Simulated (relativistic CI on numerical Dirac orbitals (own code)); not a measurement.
**Rn LV: computed level list**

Calculated at this level of theory: Dirac-Coulomb-Breit CI, KLI orbitals optimised for each configuration, model QED (radiative potential, 1s self-energy scaled to tabulated hydrogen-like ionisation energies), unscaled Slater integrals (own radial code, finite nucleus).

CI space (outside the closed core [Ar] 3d10): 4s2 4p2, 4s 4p3, 4s2 4p 4d, 4p4, 4s2 4d2, 4s2 4p 4f, 4s 4p2 4d, 4s2 4f2, 4s 4p2 4f, 4p2 4d2, 4s2 4d 4f, 4p3 4d, 4s 4p 4d2, 4p2 4f2, 4p3 4f, 4s 4p 4d 4f. Levels of other configurations are missing.

The lowest level is 4s2 4p2 3P_0, with 69 % of that term; Hund's rules for 4s2 4p2 give 3P with J = 0, in agreement.

```csv
No.,Configuration,Term,J,E (Ry),%,Next component (%),jj configuration (%)
1,4s2 4p2,3P,0,0.0000,69,31 1S,4p1/2^2 (100)
2,4s2 4p2,3P,1,15.4359,100,,4p1/2 4p3/2 (100)
3,4s2 4p2,1D,2,15.8340,65,35 3P,4p1/2 4p3/2 (99)
4,4s 4p3,3P°,2,24.9233,47,27 5S°,4s 4p3/2 (98)
5,4s 4p3,3D°,1,26.3178,32,27 1P°,4s 4p3/2 (94)
6,4s2 4p 4d,3F°,2,29.8712,75,20 1D°,4p1/2 4d3/2 (99)
7,4s2 4p2,3P,2,31.5746,64,35 1D,4p3/2^2 (99)
8,4s2 4p 4d,3D°,1,31.7000,49,28 1P°,4p1/2 4d3/2 (94)
9,4s2 4p2,1S,0,32.4321,68,31 3P,4p3/2^2 (99)
10,4s2 4p 4d,3P°,2,34.0772,46,33 3D°,4p1/2 4d5/2 (97)
11,4s2 4p 4d,3F°,3,34.1568,51,26 1F°,4p1/2 4d5/2 (98)
12,4s 4p2 4d,3D,1,39.4650,44,39 5F,4s 4p1/2^2 4d3/2 (99)
13,4s 4p2 4d,3D,2,39.8238,30,19 5F,4s 4p1/2^2 4d3/2 (97)
14,4s 4p3,3D°,2,40.0052,49,45 5S°,4s 4p1/2 4p3/2^2 (96)
15,4s 4p3,3D°,3,40.8387,96,2 4s2 4p 4d 3F°,4s 4p1/2 4p3/2^2 (96)
16,4s 4p3,3P°,0,41.3720,95,4 4s2 4p 4d 3P°,4s 4p1/2 4p3/2^2 (95)
17,4s 4p3,3P°,1,42.1033,44,19 3D°,4s 4p1/2 4p3/2^2 (94)
18,4s 4p3,1D°,2,42.2595,69,14 3D°,4s 4p1/2 4p3/2^2 (91)
19,4s 4p3,3S°,1,42.4243,38,25 3D°,4s 4p1/2 4p3/2^2 (98)
20,4s 4p2 4d,3D,3,43.4397,34,20 5D,4s 4p1/2^2 4d5/2 (97)
21,4s 4p2 4d,3F,2,44.1931,28,24 3D,4s 4p1/2^2 4d5/2 (95)
22,4s2 4p 4d,3D°,2,46.8684,49,22 1D°,4p3/2 4d3/2 (91)
23,4s2 4p 4d,3F°,3,47.0233,46,36 1F°,4p3/2 4d3/2 (95)
24,4s2 4p 4d,3P°,1,47.0300,55,36 3D°,4p3/2 4d3/2 (94)
25,4s2 4p 4d,3P°,0,47.0356,95,4 4s 4p3 3P°,4p3/2 4d3/2 (95)
26,4s2 4p 4d,3F°,4,49.1580,99,,4p3/2 4d5/2 (99)
27,4s2 4p 4d,3P°,2,49.6252,44,40 1D°,4p3/2 4d5/2 (96)
28,4s2 4p 4f,3G,3,49.6857,71,19 1F,4p1/2 4f5/2 (97)
29,4s2 4p 4f,3F,2,50.2574,46,29 1D,4p1/2 4f5/2 (97)
30,4s2 4p 4d,3D°,3,50.8620,60,38 1F°,4p3/2 4d5/2 (95)
31,4s2 4p 4f,3D,3,51.0231,51,29 3F,4p1/2 4f7/2 (96)
32,4s2 4p 4f,3G,4,51.0381,42,29 1G,4p1/2 4f7/2 (97)
33,4s2 4p 4d,1P°,1,51.1326,63,24 3P°,4p3/2 4d5/2 (97)
34,4p4,3P,2,51.6532,58,28 1D,4p3/2^2 (86)
35,4p4,1S,0,52.3823,55,31 3P,4p3/2^2 (86)
36,4s 4p2 4d,5D,0,54.0134,82,14 3P,4s 4p1/2 4p3/2 4d3/2 (95)
37,4s 4p2 4d,5D,1,54.0354,52,22 5F,4s 4p1/2 4p3/2 4d3/2 (99)
38,4s 4p2 4d,5F,2,54.0977,43,21 3F,4s 4p1/2 4p3/2 4d3/2 (94)
39,4s 4p2 4d,5F,3,54.3641,43,36 3F,4s 4p1/2 4p3/2 4d3/2 (96)
40,4s 4p2 4d,3G,4,55.1508,30,28 3F,4s 4p1/2 4p3/2 4d3/2 (92)
41,4s 4p2 4d,3F,2,55.8221,65,11 3P,4s 4p1/2 4p3/2 4d3/2 (91)
42,4s 4p2 4d,3D,3,56.1487,32,18 5P,4s 4p1/2 4p3/2 4d3/2 (90)
43,4s 4p2 4d,3P,1,56.2240,22,19 5P,4s 4p1/2 4p3/2 4d3/2 (97)
44,4s 4p2 4d,3D,2,56.2959,30,23 5P,4s 4p1/2 4p3/2 4d3/2 (93)
45,4s 4p2 4d,3D,1,56.4493,38,19 5P,4s 4p1/2 4p3/2 4d3/2 (96)
```

Energies count from the lowest computed level; ° marks odd parity. Filled j subshells are mostly left out of the jj labels.

The mean weight of the leading LS term, summed over parents, in these 45 levels is 55 %, and that of the leading jj configuration (from the same eigenvectors) 95 %, so jj coupling describes them better and the LS labels are nominal.

At this charge energies of transitions that change n are usually good to better than 1 %, and those within a shell (Δn = 0) to a few per cent.

LS names give the leading component of a level, which can be under half, so a name can repeat, a term be missing and a line seem to break the LS rules.

Run time: the run behind this needed 1.3 s of wall time on one thread (processor not recorded).
